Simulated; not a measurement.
Lr32+, configuration [Xe] 4f14 5d3 (the NIST ground configuration).

Calculated with a radial shooting solver on a logarithmic mesh with Libxc functionals: scalar-relativistic Kohn-Sham, LDA (Slater exchange, VWN5 correlation), spin-polarised, spherical densities, finite nucleus; open shells are filled with parallel spins first (spin-orbit coupling, left out, can overturn this in heavy ions); Fermi nuclear charge, rms radius 5.95 fm (estimated from 0.836 A^(1/3) + 0.57 fm).

Energy parts (hartree):
part                       energy
total                 -37026.3378
kinetic                46115.4615
electron-nucleus      -93490.1041
Hartree                10871.5939
exchange-correlation    -523.2891

Orbitals (lengths in bohr, moments of r in powers of bohr; <r^-3> diverges for s and p1/2; r(max) is where P^2 peaks; r(90%) holds 90 % of the orbital's charge):
1s up: occ. 1; eigenvalue (hartree) -5682.030; r(90%) 0.0215; r(max) 0.006499; <r^4> 1.047e-07
1s down: occ. 1; eigenvalue (hartree) -5682.028; r(90%) 0.0215; r(max) 0.006499; <r^4> 1.047e-07
2s up: occ. 1; eigenvalue (hartree) -1140.785; r(90%) 0.0754; r(max) 0.04018; <r^4> 0.00001347
2s down: occ. 1; eigenvalue (hartree) -1140.743; r(90%) 0.0754; r(max) 0.04018; <r^4> 0.00001347
2p up: occ. 3; eigenvalue (hartree) -911.5420; <r^-3> 78060; r(90%) 0.0761; r(max) 0.03567; <r^4> 0.00001404
2p down: occ. 3; eigenvalue (hartree) -911.5032; <r^-3> 78060; r(90%) 0.0761; r(max) 0.03567; <r^4> 0.00001404
3s up: occ. 1; eigenvalue (hartree) -324.1805; r(90%) 0.183; r(max) 0.1148; <r^4> 0.0004725
3s down: occ. 1; eigenvalue (hartree) -324.1560; r(90%) 0.183; r(max) 0.1148; <r^4> 0.0004725
3p up: occ. 3; eigenvalue (hartree) -262.0646; <r^-3> 19860; r(90%) 0.196; r(max) 0.1205; <r^4> 0.0006228
3p down: occ. 3; eigenvalue (hartree) -262.0392; <r^-3> 19860; r(90%) 0.196; r(max) 0.1205; <r^4> 0.0006227
3d up: occ. 5; eigenvalue (hartree) -217.4317; <r^-3> 1962; r(90%) 0.185; r(max) 0.09910; <r^4> 0.0004890
3d down: occ. 5; eigenvalue (hartree) -217.3969; <r^-3> 1961; r(90%) 0.185; r(max) 0.09910; <r^4> 0.0004890
4s up: occ. 1; eigenvalue (hartree) -112.6368; r(90%) 0.378; r(max) 0.2536; <r^4> 0.008862
4s down: occ. 1; eigenvalue (hartree) -112.5949; r(90%) 0.378; r(max) 0.2536; <r^4> 0.008857
4p up: occ. 3; eigenvalue (hartree) -92.26958; <r^-3> 5634; r(90%) 0.417; r(max) 0.2765; <r^4> 0.01303
4p down: occ. 3; eigenvalue (hartree) -92.22718; <r^-3> 5634; r(90%) 0.417; r(max) 0.2765; <r^4> 0.01301
4d up: occ. 5; eigenvalue (hartree) -75.17387; <r^-3> 521.9; r(90%) 0.438; r(max) 0.2782; <r^4> 0.01555
4d down: occ. 5; eigenvalue (hartree) -75.12457; <r^-3> 522.1; r(90%) 0.437; r(max) 0.2782; <r^4> 0.01550
4f up: occ. 7; eigenvalue (hartree) -58.37544; <r^-3> 122.9; r(90%) 0.431; r(max) 0.2352; <r^4> 0.01436
4f down: occ. 7; eigenvalue (hartree) -58.32661; <r^-3> 123.1; r(90%) 0.431; r(max) 0.2352; <r^4> 0.01429
5s up: occ. 1; eigenvalue (hartree) -50.63606; r(90%) 0.712; r(max) 0.5019; <r^4> 0.1143
5s down: occ. 1; eigenvalue (hartree) -50.46430; r(90%) 0.711; r(max) 0.5012; <r^4> 0.1138
5p up: occ. 3; eigenvalue (hartree) -43.33401; <r^-3> 1795; r(90%) 0.788; r(max) 0.5557; <r^4> 0.1712
5p down: occ. 3; eigenvalue (hartree) -43.13939; <r^-3> 1802; r(90%) 0.788; r(max) 0.5549; <r^4> 0.1708
5d up: occ. 3; eigenvalue (hartree) -36.59027; <r^-3> 162.0; r(90%) 0.857; r(max) 0.5968; <r^4> 0.2367
5d down: occ. 0; eigenvalue (hartree) -36.38906; <r^-3> 162.3; r(90%) 0.858; r(max) 0.5960; <r^4> 0.2369

The highest occupied level is 5d up at -995.67 eV. The spin density at the nucleus is -171.1 e/bohr^3 (1s -9.7, 2s -41.7, 3s 4.9, 4s 16.5, 5s -141.0). The electron density at the nucleus is 1.773e+07 e/bohr^3 (large components only). The density falls to 0.001 e/bohr^3 at r = 1.38 bohr. For comparison, the ionisation energy in NIST's Atomic Spectra Database is 1020 eV (theoretical). In exact Kohn-Sham theory the highest level is minus the ionisation energy, but local and semilocal functionals leave it too shallow, through self-interaction and a potential that decays too fast; potentials with the right tail come closer. Spin moment in Bohr magnetons: 3. Summed over all electrons, <r^2> = 7.330 bohr^2, which gives a Langevin (diamagnetic) susceptibility term of -5.81 x 10^-6 cm^3/mol.

Time and hardware: the run behind this needed 0.34 s of wall time on one thread (processor not recorded).
